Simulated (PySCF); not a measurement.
**Telling isomers of C2H10BN apart by NMR**

No solvent model, a single conformation, averaged over atoms made equivalent by symmetry, fast rotation or ring inversion, non-relativistic. B3LYP/pcJ-1 coupling constants (spin–dipole term left out of most H,H and C,H couplings); shieldings: GIAO PBE0/pcSseg-1; structure optimised with PBE0-D3(BJ)/def2-SVP; PySCF.

Shifts are taken against calculated references (same method and geometry level): TMS for $^{1}$H (σ = 31.27 ppm), $^{13}$C (σ = 184.41 ppm). Multiplet labels drop J under 1 Hz and among equivalent protons, and merge close values. Unscaled 3J(H,H) run several per cent high. Couplings to H on boron are left out. Carbons bonded to boron are broad in practice. Shifts are as computed. Against solution values, carbons near 30 ppm lie about +2 ppm off and those near 130 ppm about +5 ppm. Of 1313 compounds with measured shifts, 239 miss one by over three times the rms of a fit or turn the order of signals round; such compounds aren't used in these exercises. Across acyclic CH2–CH2 and CH–CH2 bonds, 3J(H,H) assumes equally populated rotamers. OH and NH positions are gas-phase values without hydrogen bonding to other molecules.

(1) Tabulate the signals of `CC[BH2-][NH3+]`, `C[BH-](C)[NH3+]` and their relative energies.

(2) What is the quickest way to tell CC[BH2-][NH3+] from C[BH-](C)[NH3+]?

Answers

(1) 
```json
{"SMILES": "CC[BH2-][NH3+]", "carbon types": "1×CH2 1×CH3", "δC": "14.3, 13.5", "δH": "2.47 (br s, 3H), 2.29 (br, 2H), 0.85 (t, 3H), 0.47 (q, 2H)", "E rel. (kcal/mol)": "9.1"}
{"SMILES": "C[BH-](C)[NH3+]", "carbon types": "2×CH3", "δC": "8.5", "δH": "2.52 (br, 1H), 2.23 (br s, 3H), -0.21 (s, 6H)", "E rel. (kcal/mol)": "0.0"}
```

Energies are electronic energies at PBE0/pcSseg-1 on these geometries, without zero-point or thermal terms, each for the one conformer computed, which needn't be the lowest.

(2) Count the carbon signals: 2 against 1. The first has an sp3 CH2 bonded to B at 13.5 ppm, the second a methyl carbon bonded to B (CH3) at 8.5 ppm. Their most deshielded carbons lie at 14.3 and 8.5 ppm.

Wall time of the runs with 14 atoms in the input: PBE0/pcSseg-1 NMR shielding (2 runs), 8 to 8.8 s each; B3LYP/pcJ-1 indirect spin-spin coupling (2 runs), 21 to 24 s each. They ran on one thread (processor not recorded). Each time covers all that its run computed.
